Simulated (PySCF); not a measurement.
The numbers are results of PBE-D3(BJ)/def2-TZVP // PBE0-D3(BJ)/def2-SVP (PySCF 2.14.0), not measurements. Gas-phase values, no solvent. One relaxed conformer stands for a flexible species; it need not be the lowest. Excitations are Tamm–Dancoff values on a coarser integration grid. The basis has no diffuse functions, so Rydberg states are missing or too high.

Reference species (SMILES): `[Ga]([O]C)([O]C)[O]C` (neutral, multiplicity 1).

| Property | Value |
|---|---|
| HOMO | -6.24 eV |
| T1 excitation (TDA) | 4.41 eV |

Changed species: `[CH2](C)[Ga]([CH2]C)[O]C` (2 of 3 OCH3 replaced by C2H5; the reference has 0 of 3 OCH3 replaced by C2H5).

Problem. What does the change do to the HOMO and T1 excitation (TDA)?

Solution. the HOMO goes up by 0.57 eV, to -5.67 eV; the T1 excitation (TDA) rises by 0.07 eV, to 4.48 eV.
